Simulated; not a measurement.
Cost and result up the ladder for Si₄C (5 atoms). The state is a singlet with charge 0. Geometry: B3LYP-D4/def2-SVP.

```csv
atom,x (Å),y (Å),z (Å)
Si1,2.751,-2.726,-0.215
Si2,-2.775,2.700,0.226
Si3,-1.202,1.196,0.093
Si4,1.218,-1.179,-0.100
C5,0.009,0.009,-0.004
```

The program on 4 threads of Arm Neoverse V1 on a shared host. Times are rough, and most runs start from the orbitals of an earlier one. PBE0-D4/def2-TZVP serves as the yardstick here, not as an exact answer. Binding counts from free atoms at the same level (Si triplet, C triplet; other spins of the atoms weren't run), without zero-point energy or a counterpoise term.

B3LYP takes the VWN-RPA correlation. Another isomer (singlet) lies 4.48 eV lower at PBE0-D4/def2-TZVP; other spin states weren't run for this one.

Run but left out: CCSD(T)/def2-TZVPP (unstable by the stability test).

| level | functions | binding energy per atom (eV) | difference from PBE0-D4/def2-TZVP (eV) |
| --- | --- | --- | --- |
| HF/def2-TZVP | 179 | 1.27 | -1.59 |
| r2SCAN-D4/def2-TZVP | 179 | 2.99 | 0.13 |
| PBE0-D4/def2-TZVP | 179 | 2.86 | 0.00 |
| B3LYP-D4/def2-TZVP | 179 | 2.85 | -0.01 |
| PBE-D4/def2-TZVP (with forces) | 179 | 3.18 | 0.32 |

Problem. Estimate how long each takes.

Solution. PBE-D4/def2-TZVP (with forces) 1.7 s; B3LYP-D4/def2-TZVP 2.2 s; r2SCAN-D4/def2-TZVP 3.2 s; PBE0-D4/def2-TZVP 3.4 s; HF/def2-TZVP 5.5 s. On shared hardware such times vary by a factor of up to 3.
